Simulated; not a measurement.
`N#[C][Ge]([F])([F])[Cl]` + HBr → `[F][Ge]([F])([Cl])[Br]` + `C#N`  (ligand exchange at a Ge–C bond)

Gas-phase electronic energies from the program, PBE0-D4/def2-TZVP geometries. CCSD(T)/CBS is the MP2 limit (def2-TZVPP, def2-QZVPP) plus CCSD(T) − MP2 in def2-TZVPP, frozen cores. This one scheme is used for every species. DFT in def2-TZVPP. For Br, Ge outer-core shells are correlated without core-valence functions, which leaves a few kJ/mol of doubt a bond. Scalar relativity is left out up to krypton.

```json
{"level": "PBE-D4", "ΔE (kJ/mol)": "-77.6", "difference from CCSD(T)/CBS": "-2.4"}
{"level": "BHLYP-D4", "ΔE (kJ/mol)": "-80.9", "difference from CCSD(T)/CBS": "-5.7"}
{"level": "CAM-B3LYP-D4", "ΔE (kJ/mol)": "-75.0", "difference from CCSD(T)/CBS": "0.2"}
{"level": "BLYP", "ΔE (kJ/mol)": "-75.2", "difference from CCSD(T)/CBS": "0.0"}
{"level": "PBE0", "ΔE (kJ/mol)": "-77.7", "difference from CCSD(T)/CBS": "-2.5"}
{"level": "LC-ωPBE", "ΔE (kJ/mol)": "-73.4", "difference from CCSD(T)/CBS": "1.8"}
{"level": "RPA@PBE/def2-TZVPP", "ΔE (kJ/mol)": "-62.7", "difference from CCSD(T)/CBS": "12.5"}
{"level": "SCS-MP2/def2-TZVPP", "ΔE (kJ/mol)": "-68.7", "difference from CCSD(T)/CBS": "6.5"}
{"level": "CCSD/def2-TZVPP", "ΔE (kJ/mol)": "-68.5", "difference from CCSD(T)/CBS": "6.7"}
{"level": "HF/CBS(def2)", "ΔE (kJ/mol)": "-77.8", "difference from CCSD(T)/CBS": "-2.6"}
{"level": "CCSD(T)/CBS", "ΔE (kJ/mol)": "-75.2", "difference from CCSD(T)/CBS": "0"}
```

(1) What do rigid-rotor, harmonic-oscillator terms from PBE0-D4/def2-TZVP frequencies (298.15 K, 1 bar) make of the CCSD(T)/CBS value? (An estimate is asked.)

Largest T1 diagnostic among the species: 0.014.

## Answers

(1) The program gave: ΔZPE = +8.2 kJ/mol, ΔH = -68.3 kJ/mol, ΔS = -1 J/(mol·K), ΔG = -67.9 kJ/mol.

At CCSD(T), def2-SVP lies +10.7 kJ/mol from the extrapolated value and def2-TZVPP +7.4 kJ/mol. Leaving LDA and LC-ωPBE aside and taking each functional with its dispersion term where it has one, the values, not all of them listed here, spread over 6.5 kJ/mol, from BHLYP-D4 to B2PLYP.

CCSD(T)/CBS has its own doubt, a few kJ/mol and more with outer-core shells, so smaller differences from it don't rank the levels.

Wall times of runs on species here (2 to 6 atoms): LC-wPBE/def2-TZVPP single point, 0.55 s on 2 threads; PBE0-D4/def2-TZVPP single point (4 runs), 0.3 to 2.1 s each on 2 to 4 threads; CAM-B3LYP-D4/def2-TZVPP single point (4 runs), 0.4 to 2.1 s each on 2 to 4 threads; CCSD(T)/def2-QZVPP single point (2 runs), 3.6 to 6.5 s each on 2 threads; CCSD(T)/def2-TZVPP single point (4 runs), 0.6 to 38 s each on 2 to 4 threads; PBE0-D4/def2-TZVP vibrational analysis (4 runs), 3.5 to 58 s each on 2 to 4 threads. They ran on AMD EPYC 7R13 or Intel Xeon 6975P-C (where recorded). Some hosts were shared, so the times are rough. The program was a development build.
